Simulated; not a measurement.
Consider the formal exchange of groups at the Si–N bond: `CN[SiH2]N` + `CCC(Cl)Cl` → `N[SiH2]C(Cl)Cl` + `CCNC`.

Calculated with an electronic-structure code (gas phase, PBE0-D4/def2-TZVP geometries, no zero-point term in ΔE). CCSD(T)/CBS is the MP2 limit (def2-TZVPP, def2-QZVPP) plus CCSD(T) − MP2 in def2-TZVPP, frozen cores. Each species was taken in one conformer, which may not be the lowest.

```tsv
species	CCSD(T)/CBS(def2) energy (Eh)
`CN[SiH2]N`	-441.39942
`CCC(Cl)Cl`	-1037.33197
`N[SiH2]C(Cl)Cl`	-1304.42690
`CCNC`	-174.26710
```

Question: Work out ΔE.

Answer: ΔE = (-1304.42690) + (-174.26710) − (-441.39942) − (-1037.33197) = 0.03739 Eh = +23.5 kcal/mol.

Largest T1 diagnostic among the species: 0.010.

From PBE to PBE0 (25 % exact exchange), in def2-TZVPP and without D4, ΔE moves by +1.2 kcal/mol.

Wall-clock times of runs on species here: CCSD(T)/def2-TZVPP single point (4 runs), 74 s to 2.9 min each. They ran on 4 threads of AMD EPYC 7B13 or Arm Neoverse V1 (where recorded). Some shared hosts; development build.
